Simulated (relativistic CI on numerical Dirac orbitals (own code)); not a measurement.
# What each ingredient does to the levels of No XXXIII

Base calculation: Dirac-Coulomb-Breit CI, KLI orbitals optimised for each configuration, model QED (radiative potential, 1s self-energy scaled to tabulated hydrogen-like ionisation energies), unscaled Slater integrals.

CI space (outside the closed core [Kr] 4d10 4f14): 5s2 5p6 5d2, 5s2 5p6 5d 5f, 5s2 5p5 5d3, 5s2 5p6 5d 5g, 5s2 5p6 5d 6s, 5s 5p6 5d3, 5s2 5p5 5d2 5f, 5s2 5p6 5f 6s, 5s2 5p6 5d 6p, 5s2 5p5 5d2 5g, 5s 5p6 5d2 5f, 5s2 5p6 5f2, 5s2 5p5 5f3, 5s2 5p6 6s2, 5s2 5p5 5f 6s2. Double excitations out of closed p, d and f shells are left out; levels of such configurations are missing from the list, as are those of other unlisted configurations, and high levels can miss mixing partners. These lack a partner that the ground configuration has and come out too high: 5s2 5p5 5d2 5g, 5s 5p6 5d2 5f.

Variants: (1) only the first 3 configurations; (2) one mean potential for all configurations. Shifts of the energy above 5s2 5p6 5d2 3F_2, in cm⁻¹, for the lowest level and the first level of each name with at least 55 % of one term (blank where a level changes its place among those of its configuration and J or its character, or is not in the variant):

```json
{"Level": "5s2 5p6 5d2 3F_2", "Base": "0", "Δ(1)": "0", "Δ(2)": "0"}
{"Level": "5s2 5p6 5d2 3P_0", "Base": "51138", "Δ(1)": "+739", "Δ(2)": "-3"}
{"Level": "5s2 5p6 5d2 3F_3", "Base": "173163", "Δ(1)": "-53", "Δ(2)": "-37"}
{"Level": "5s2 5p6 5d2 3P_1", "Base": "203640", "Δ(1)": "+1502", "Δ(2)": "-34"}
{"Level": "5s2 5p6 5d2 1G_4", "Base": "204634", "Δ(1)": "+1551", "Δ(2)": "-36"}
{"Level": "5s2 5p6 5d2 3F_4", "Base": "364984", "Δ(1)": "+822", "Δ(2)": "-72"}
{"Level": "5s2 5p6 5d2 1S_0", "Base": "440499", "Δ(1)": "-2137", "Δ(2)": "-77"}
{"Level": "5s2 5p5 5d3 3P°_1", "Base": "1440489", "Δ(1)": "-16001", "Δ(2)": "-1133"}
{"Level": "5s2 5p5 5d3 3I°_7", "Base": "1445357", "Δ(1)": "-12795", "Δ(2)": "-1130"}
```

At this charge energies of transitions that change n are usually good to better than 1 %, and those within a shell (Δn = 0) to a few per cent. Terms inside the open d or f shell come out 10 to 20 % too wide with unscaled integrals.

Ionisation energy from the two ground configurations alone: base 1009.06 eV. The NIST ASD value (theoretical) is 1010 eV.

LS names give the leading component of a level, which can be under half, so a name can repeat, a term be missing and a line seem to break the LS rules.

Run times: 3 timed runs behind this took 0.5 to 2.9 s of wall time each, on one thread of Arm Neoverse N1. The hosts were shared with other jobs.
